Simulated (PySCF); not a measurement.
Cost against size for one kind of job: GIAO PBE0/pcSseg-1 NMR shielding, non-relativistic, gas phase (PySCF 2.14.0, density-fitted response routines); work: shieldings, charges and field gradients. Hardware: Arm Neoverse N1, one thread, no GPU, on a shared host. The host was shared with other jobs, so the times are rough. Peak memory is the resident size of the whole Python process, interpreter and libraries included.

| species (SMILES) | atoms | electrons | basis functions | SCF cycles | wall time | peak memory |
| --- | --- | --- | --- | --- | --- | --- |
| C[BH2-][N+]#CC | 13 | 38 | 125 | 14 | ? | ? |
| O=C[SiH2]CC(=O)C(F)(F)F | 15 | 86 | 202 | 15 | ? | ? |
| CC[Se][C@H](C=O)O[SiH3] | 18 | 98 | 217 | 13 | 94 s | 0.98 GiB |
| CC[Se][Si@H](C=O)OC | 18 | 98 | 217 | 13 | 92 s | 1.1 GiB |
| C=N[Si]([SiH3])([SiH3])[Se][SiH3] | 18 | 114 | 226 | 12 | 98 s | 1.0 GiB |
| C/C=C\[C@@H]([AsH2])C[AsH2] | 19 | 108 | 227 | 12 | ? | ? |
| C=N[Si@](Cl)(C#CC)N(C)C | 21 | 92 | 239 | 15 | 1.8 min | 1.1 GiB |

Problem. Estimate the withheld figures.

Solution. `C[BH2-][N+]#CC`: 20 s, 0.55 GiB; `O=C[SiH2]CC(=O)C(F)(F)F`: 66 s, 0.89 GiB; `C/C=C\[C@@H]([AsH2])C[AsH2]`: 1.7 min, 0.96 GiB.

Problem. With all rows, how does the wall time grow with the number of basis functions N?

Solution. A straight line through log(time) against log(N) has slope 2.7 between N = 125 and 239, and the rows scatter about it by a factor of about 1.1 (standard error of the fit). This is a fit to these rows, whose iteration counts differ, not the method's formal scaling.
